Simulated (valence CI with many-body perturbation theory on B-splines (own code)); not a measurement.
## E1 transitions of Ds79+

Level of theory: relativistic CI+MBPT: three valence electrons over a frozen Dirac-Fock core [Ar] 3d10, a basis of 11 s, 11 p, 9 d, 7 f, 5 g, 2 h, 1 i functions for each j, with the one-electron correlation potential Σ1, the two-electron term Σ2, the three-electron term Σ3, Breit, model QED; selected CI, second order for the rest (own B-spline code, finite nucleus).

The last digits are not significant, and no measured levels were compared; by estimate large intervals hold to a few tenths of a per cent, small ones and those within an open d or f shell to about a per cent.

Lines 51 to 100 of 280 in falling wavelength, among levels below 2610.1 eV, chosen from the strongest by gf and those to the six lowest levels. Wavelengths and rates use the calculated energies. Electric multipoles are in the length gauge, E1 and E2 with the static RPA response of the core. Weak lines are less certain than strong ones. Lines between different terms over intervals too small for the method are left out, as are lines whose strength nearly cancels. The highest levels of a list are the least certain.

Levels are named by their leading jj configuration (3d3/2^4 stands for four electrons in 3d with j = 3/2), which in mixed levels can hold well under half, so a name can repeat and another be missing. Letters in brackets count levels of one name in rising energy.

| λ vac (Å) | Upper | Lower | A (s⁻¹) | log gf | Branch % |
| --- | --- | --- | --- | --- | --- |
| 55.82 | (4p1/2 4p3/2^2) J=3/2 | (4s 4p3/2^2) J=5/2 | 1.26e+11 | -0.63 | 0.3 |
| 55.74 | (4p1/2 4p3/2 4d5/2) J=5/2 [b] | (4s 4p3/2 4d5/2) J=7/2 [a] | 7.26e+10 | -0.69 | 0.3 |
| 55.51 | (4p1/2^2 4p3/2) J=3/2 | (4s 4p1/2 4p3/2) J=5/2 | 1.69e+11 | -0.51 | 1.5 |
| 55.51 | (4p1/2 4p3/2 4d5/2) J=7/2 [b] | (4s 4p3/2 4d5/2) J=7/2 [a] | 4.49e+10 | -0.78 | 0.3 |
| 55.23 | (4p1/2 4p3/2^2) J=5/2 | (4s 4p3/2^2) J=5/2 | 8.13e+10 | -0.65 | 0.3 |
| 54.69 | (4p1/2 4p3/2 4d5/2) J=9/2 | (4s 4p3/2 4d5/2) J=9/2 | 7.62e+10 | -0.47 | 0.6 |
| 54.63 | (4p1/2 4p3/2 4d3/2) J=5/2 [b] | (4s 4p3/2 4d3/2) J=7/2 | 1.28e+11 | -0.46 | 0.3 |
| 53.37 | (4p1/2 4p3/2 4d3/2) J=3/2 [b] | (4s 4p3/2 4d3/2) J=5/2 [a] | 8.18e+10 | -0.85 | 0.2 |
| 53.01 | (4p1/2^2 4d3/2) J=3/2 | (4s 4p1/2 4d3/2) J=3/2 [a] | 5.22e+10 | -1.06 | 12.8 |
| 51.84 | (4p1/2^2 4p3/2) J=3/2 | (4s 4p1/2 4p3/2) J=3/2 [a] | 4.42e+10 | -1.15 | 0.4 |
| 49.60 | (4s 4p1/2 4d3/2) J=3/2 [a] | (4s 4p1/2 4p3/2) J=3/2 [b] | 5.56e+10 | -1.09 | 4.6 |
| 46.69 | (4s 4p1/2 4d3/2) J=5/2 | (4s 4p1/2 4p3/2) J=3/2 [b] | 1.66e+10 | -1.49 | 12.4 |
| 46.49 | (4p1/2 4p3/2 4d3/2) J=5/2 [a] | (4p1/2 4p3/2^2) J=5/2 | 7.82e+10 | -0.82 | 0.5 |
| 46.07 | (4s 4p1/2 4d3/2) J=3/2 [a] | (4s 4p1/2 4p3/2) J=5/2 | 1.94e+10 | -1.61 | 1.6 |
| 44.33 | (4p1/2^2 4d3/2) J=3/2 | (4p1/2^2 4p3/2) J=3/2 | 9.68e+10 | -0.94 | 23.6 |
| 43.55 | (4s 4p1/2 4d3/2) J=5/2 | (4s 4p1/2 4p3/2) J=5/2 | 6.78e+10 | -0.94 | 50.4 |
| 43.51 | (4s 4p1/2 4d3/2) J=3/2 [a] | (4s 4p1/2 4p3/2) J=3/2 [a] | 1.86e+10 | -1.68 | 1.6 |
| 43.00 | (4s 4p1/2 4d3/2) J=1/2 | (4s 4p1/2 4p3/2) J=3/2 [b] | 6.50e+09 | -2.44 | 0.0 |
| 42.27 | (4s 4p1/2 4d3/2) J=3/2 [b] | (4s 4p1/2 4p3/2) J=3/2 [b] | 1.28e+10 | -1.86 | 0.0 |
| 41.27 | (4s^2 4d3/2) J=3/2 | (4s^2 4p3/2) J=3/2 | 3.93e+10 | -1.40 | 0.1 |
| 41.26 | (4s 4p1/2 4d3/2) J=5/2 | (4s 4p1/2 4p3/2) J=3/2 [a] | 1.38e+09 | -2.68 | 1.0 |
| 39.68 | (4s 4p1/2 4d3/2) J=3/2 [b] | (4s 4p1/2 4p3/2) J=5/2 | 7.54e+08 | -3.15 | 0.0 |
| 38.35 | (4s 4p1/2 4d3/2) J=1/2 | (4s 4p1/2 4p3/2) J=3/2 [a] | 1.93e+10 | -2.07 | 0.1 |
| 37.77 | (4s 4p1/2 4d3/2) J=3/2 [b] | (4s 4p1/2 4p3/2) J=3/2 [a] | 3.76e+10 | -1.49 | 0.1 |
| 35.75 | (4s 4p1/2 4f7/2) J=7/2 [b] | (4s 4p1/2 4d5/2) J=5/2 [b] | 5.78e+11 | -0.05 | 78.9 |
| 35.72 | (4s 4p1/2 4f7/2) J=5/2 | (4s 4p1/2 4d5/2) J=3/2 | 7.07e+11 | -0.09 | 75.6 |
| 35.47 | (4s 4p1/2 4f7/2) J=5/2 | (4s 4p1/2 4d5/2) J=5/2 [b] | 1.14e+11 | -0.89 | 12.2 |
| 35.34 | (4s^2 4f7/2) J=7/2 | (4s^2 4d5/2) J=5/2 | 7.35e+11 | 0.04 | 99.7 |
| 35.29 | (4p1/2^2 4f7/2) J=7/2 | (4p1/2^2 4d5/2) J=5/2 | 5.48e+11 | -0.09 | 60.6 |
| 35.25 | (4s 4p1/2 4f7/2) J=7/2 [a] | (4s 4p1/2 4d5/2) J=5/2 [a] | 6.54e+11 | -0.01 | 96.9 |
| 35.18 | (4s 4p1/2 4f7/2) J=9/2 | (4s 4p1/2 4d5/2) J=7/2 | 5.48e+11 | 0.01 | 87.6 |
| 34.76 | (4s 4p1/2 4f7/2) J=7/2 [b] | (4s 4p1/2 4d5/2) J=7/2 | 8.59e+10 | -0.90 | 11.7 |
| 29.37 | (4s 4p1/2 4d5/2) J=5/2 [a] | (4s 4p1/2 4p3/2) J=3/2 [b] | 2.18e+10 | -1.77 | 1.1 |
| 29.00 | (4s 4p3/2 4d5/2) J=3/2 [a] | (4s 4p3/2^2) J=3/2 | 7.99e+11 | -0.39 | 15.2 |
| 28.65 | (4s 4p3/2 4d5/2) J=3/2 [a] | (4s 4p3/2^2) J=1/2 | 2.46e+11 | -0.92 | 4.7 |
| 28.10 | (4s 4p1/2 4d5/2) J=5/2 [a] | (4s 4p1/2 4p3/2) J=5/2 | 5.93e+10 | -1.38 | 2.9 |
| 28.08 | (4p1/2 4p3/2 4d5/2) J=5/2 [a] | (4p1/2 4p3/2^2) J=5/2 | 1.02e+12 | -0.14 | 5.8 |
| 28.06 | (4p1/2 4p3/2 4d5/2) J=3/2 [a] | (4p1/2 4p3/2^2) J=3/2 | 1.08e+12 | -0.29 | 5.8 |
| 27.91 | (4s 4p1/2 4d5/2) J=3/2 | (4s 4p1/2 4p3/2) J=1/2 | 1.53e+12 | -0.15 | 49.6 |
| 27.86 | (4s 4p1/2 4d5/2) J=5/2 [b] | (4s 4p1/2 4p3/2) J=3/2 [b] | 1.53e+12 | 0.03 | 76.7 |
| 27.73 | (4s 4p1/2 4f5/2) J=5/2 [b] | (4s 4p1/2 4d3/2) J=3/2 [b] | 9.59e+11 | -0.18 | 66.2 |
| 27.71 | (4s 4p1/2 4d5/2) J=3/2 | (4s 4p1/2 4p3/2) J=3/2 [b] | 4.45e+11 | -0.69 | 14.4 |
| 27.68 | (4s 4p1/2 4f5/2) J=3/2 | (4s 4p1/2 4d3/2) J=3/2 [b] | 2.83e+11 | -0.89 | 16.0 |
| 27.57 | (4p1/2^2 4d5/2) J=5/2 | (4p1/2^2 4p3/2) J=3/2 | 1.69e+12 | 0.06 | 83.9 |
| 27.55 | (4p1/2 4p3/2 4d5/2) J=3/2 [b] | (4p1/2 4p3/2^2) J=1/2 | 1.71e+12 | -0.11 | 9.0 |
| 27.54 | (4p1/2 4p3/2 4d5/2) J=1/2 | (4p1/2 4p3/2^2) J=1/2 | 2.10e+12 | -0.32 | 14.0 |
| 27.53 | (4s 4p3/2 4d5/2) J=5/2 [a] | (4s 4p3/2^2) J=5/2 | 1.49e+12 | 0.01 | 23.7 |
| 27.46 | (4s 4p3/2 4d5/2) J=1/2 | (4s 4p3/2^2) J=1/2 | 2.23e+12 | -0.30 | 67.8 |
| 27.38 | (4s 4p3/2 4d5/2) J=3/2 [b] | (4s 4p3/2^2) J=3/2 | 3.07e+11 | -0.86 | 1.1 |
| 27.38 | (4s 4p1/2 4f5/2) J=3/2 | (4s 4p1/2 4d3/2) J=1/2 | 1.06e+12 | -0.32 | 59.7 |

Cost: the calculation behind this took 2 min (wall time) on one thread of Arm Neoverse V1. The host was shared, so the time is rough.
